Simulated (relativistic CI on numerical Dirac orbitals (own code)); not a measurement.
# What each ingredient does to the levels of Lr48+

Base calculation: Dirac-Coulomb-Breit CI, separate exchange-only KLI orbitals for each configuration, a model potential for QED, unscaled Slater integrals.

CI space (outside the closed core [Ar] 3d10): 4s2.4p6.4d10.4f9, 4s2.4p6.4d9.4f10, 4s2.4p6.4d8.4f11, 4s2.4p6.4d10.4f8.5s, 4s2.4p5.4d10.4f10, 4s2.4p6.4d10.4f7.5s2, 4s2.4p6.4d10.4f8.5p, 4s2.4p6.4d10.4f8.5d, 4s.4p6.4d10.4f10, 4p6.4d10.4f11, 4s.4p5.4d10.4f11, 4p6.4d10.4f9.5s2. Levels of other configurations are missing.

Variants: (1) configuration mixing switched off; (2) one mean potential for all configurations. Shifts of the energy above 4s2.4p6.4d10.4f9 4I°_15/2, in cm⁻¹, for the lowest level and the first level of each name with at least 55 % of one term (blank where a level changes its place among those of its configuration and J or its character, or is not in the variant):

```
                    Level    Base   Δ(1)  Δ(2)
4s2.4p6.4d10.4f9 4I°_15/2       0      0     0
4s2.4p6.4d10.4f9 6H°_13/2  175638   -557  +191
4s2.4p6.4d10.4f9 4M°_21/2  229374  -4864  +123
4s2.4p6.4d10.4f9 4M°_19/2  418673  -4406  +287
```

At this charge energies of transitions that change n are usually good to better than 1 %, and those within a shell (Δn = 0) to a few per cent.

Ionisation energy from the two ground configurations alone: base 2575.06 eV. The NIST ASD value (theoretical) is 2470 eV. The gap of more than 2 % comes from missing correlation, or from a tabulated value that is itself an estimate.

LS names give the leading component of a level, which can be under half, so a name can repeat, a term be missing and a line seem to break the LS rules.

Run times: 3 timed runs behind this took 13 to 15 s of wall time each, on one thread (processor not recorded).
